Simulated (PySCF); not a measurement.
# Heavy-atom effects in `C[P+](C)(C)[O-]->[Ag][I]`, C$_{3}$H$_{9}$AgIOP

Bonds: Ag1-O2, Ag1-I16, O2-P3, P3-C4, P3-C5, P3-C6. C4 carries H7, H8, H9; C5 carries H10, H11, H12; C6 carries H13, H14, H15.

[PySCF 2.14 with density-fitted X2C routines: GIAO shieldings; PBE0/pcSseg-1 (x2c-TZVPall-2c with s functions decontracted on Ag, x2c-TZVPall-2c with s functions decontracted on I, pcSseg-1 with s functions decontracted on P), gas phase, finite nuclei, PBE0-D3(BJ)/def2-SVP geometry]

Equivalent atoms are averaged.

Isotropic shieldings, scalar-relativistic X2C:
```json
{"atoms": "I16", "σ (ppm)": "5513"}
{"atoms": "Ag1", "σ (ppm)": "3581"}
{"atoms": "P3", "σ (ppm)": "281.7"}
{"atoms": "O2", "σ (ppm)": "259.2"}
{"atoms": "C4/C5/C6", "σ (ppm)": "164.6"}
{"atoms": "H7/H8/H9/H10/H11/H12/H13/H14/H15", "σ (ppm)": "29.70"}
```

Q: Give the shieldings of the two-component calculation and the changes.

A: 
| atoms | place against the nearest atom past Zn | spin change | σ, full (ppm) |
| --- | --- | --- | --- |
| I16 | itself | +1130 | 6643 |
| Ag1 | itself | +846 | 4427 |
| P3 | 2 bonds away | +20.0 | 301.7 |
| O2 | bonded | -4.7 | 254.5 |
| C4/C5/C6 | 3 bonds away | +0.7 | 165.4 |
| H7/H8/H9/H10/H11/H12/H13/H14/H15 | 4 bonds away | -0.01 | 29.70 |

Spin change: spin–orbit X2C less spin-free X2C; at a heavy nucleus it also holds the spin-dependent field terms, which shield all compounds of the element alike (a few ppm at F already). Among H and C the largest spin change is at C4/C5/C6 (3 bonds away): shielded by 0.7 ppm, so its chemical shift falls against a spin-free estimate.

Q: How much does spin–orbit coupling lower the total energy, and what happens to the HOMO–LUMO gap?

A: With screened-nuclear spin–orbit coupling the energy falls by 48.2 eV, nearly all of it in the cores of the heavy atoms; the gap goes from 5.28 to 4.99 eV.

Timing: of two timed runs behind this (inputs of 16 atoms), the shorter took 6.9 min of wall time and the longer 26 min, on one thread of Arm Neoverse N1. The hosts were shared, so the times are rough.
